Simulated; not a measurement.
Someone meant to run BLYP/STO-3G run with an electronic-structure code on potassium atom (K), doublet.

Here is a job for the program.
Input:
```yaml
crystal:
  periodic: [false, false, false]
  atoms:
    - {symbol: K, position_ang: [0.00000000, 0.00000000, 0.00000000]}
basis:
  gaussian:
    orbitals: STO-3G
hamiltonian:
  xc: blyp
magnetization: {spin_polarized: true, initial_magnetization: 1}
accuracy: tight
```

What the program printed (banner, timings and long lists left out):

```
Error: YAML parse error: error: line 11 column 1: unknown variant `tight`, expected one of low, medium, high
  --> <input>:11:1
   |
 9 |   xc: blyp
10 | magnetization: {spin_polarized: true, initial_magnetization: 1}
11 | accuracy: tight
   | ^ unknown variant `tight`, expected one of low, medium, high
```

Problem. What went wrong, and how is it mended?

Solution. accuracy has a value that isn't offered. The program stops before any SCF cycle: `Error: YAML parse error: error: line 11 column 1: unknown variant 'tight', expected one of low, medium, high`. Mend: low, medium or high.
```diff
 magnetization: {spin_polarized: true, initial_magnetization: 1}
-accuracy: tight
```
The mended run converges to -593.72513 Eh.
